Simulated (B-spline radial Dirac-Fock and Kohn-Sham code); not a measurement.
**Photoemission from Th⁺ at 1000 eV, detector at θ = 54.7°, φ = 180°**

System: the Th⁺ ion, configuration [Rn] 6d1 7s2. These are calculated numbers from a radial finite-basis atomic code; the model is Dirac-Hartree-Slater photoionisation with a Latter tail; cross sections with all multipoles, angular parameters from the dipole term and its interference with E2. Thresholds are orbital energies of the model. For linearly polarised light dσ/dΩ = σ/(4π) [1 + β P₂(cos θ) + (δ + γ cos²θ) sin θ cos φ], with θ from the polarisation vector and φ the angle between the beam and the projection of the electron momentum on the plane normal to the polarisation. The dipole factor is 1 + βP₂ and the non-dipole term is the rest of the bracket. Open shells are filled statistically over j.

Input of the calculation (task.json; shells as n, l, electrons):

```json
{"items": [{
  "Z": 90,
  "q": 1,
  "cfg": [[1, 0, 2], [2, 0, 2], [2, 1, 6], [3, 0, 2], [3, 1, 6], [3, 2, 10], [4, 0, 2], [4, 1, 6], [4, 2, 10], [4, 3, 14], [5, 0, 2], [5, 1, 6], [5, 2, 10], [6, 0, 2], [6, 1, 6], [6, 2, 1], [7, 0, 2]],
  "A": 232,
  "rrms": 5.7848,
  "do": "xps",
  "hv": [60, 80, 126.0, 140.0, 150, 192.0, 207.0, 415.0, 600, 658.0, 786.0, 809.0, 878.0, 1000, 1020.0, 2000, 2200.0, 2660.0, 2800.0, 3090.0, 4000, 4180.0, 4780.0, 4950.0, 5060.0, 5210.0, 7260.0, 7540.0, 11800.0, 15000]
}]}
```

Command: `python xray2_run.py task.json out`

```csv
subshell,threshold (eV),σ (kb),β,γ,δ,dipole factor,non-dipole term,dσ/dΩ (kb/sr)
4p3/2,964.1,157,-0.46,-0.35,0.170,1.000,-0.043,11.9
4d3/2,722.7,211,-0.04,0.01,0.183,1.000,-0.153,14.2
4d5/2,684.2,340,0.35,0.15,0.139,1.000,-0.155,22.9
4f5/2,366.1,702,0.73,-0.03,0.030,1.001,-0.017,54.9
4f7/2,356.1,906,0.76,-0.03,0.032,1.001,-0.019,70.8
5s,302.8,16.7,1.60,0.61,0.002,1.001,-0.168,1.11
5p1/2,245.4,13.5,1.07,0.53,0.019,1.001,-0.161,0.905
5p3/2,197.2,49.8,1.11,0.34,0.018,1.001,-0.106,3.55
5d3/2,112.0,50.5,0.81,0.18,0.011,1.001,-0.059,3.79
5d5/2,104.8,76.9,1.09,0.16,0.008,1.001,-0.050,5.82
6s,58.23,4.05,1.66,0.57,0.001,1.001,-0.156,0.273
6p1/2,41.08,2.91,1.23,0.54,0.004,1.001,-0.149,0.198
6p3/2,32.39,9.40,1.21,0.32,0.008,1.001,-0.095,0.678
6d3/2,12.34,0.549,0.89,0.16,0.004,1.001,-0.048,0.0417
6d5/2,11.59,0.804,1.16,0.13,0.002,1.001,-0.038,0.0616
7s,11.91,0.619,1.66,0.56,0.001,1.001,-0.153,0.0418
```
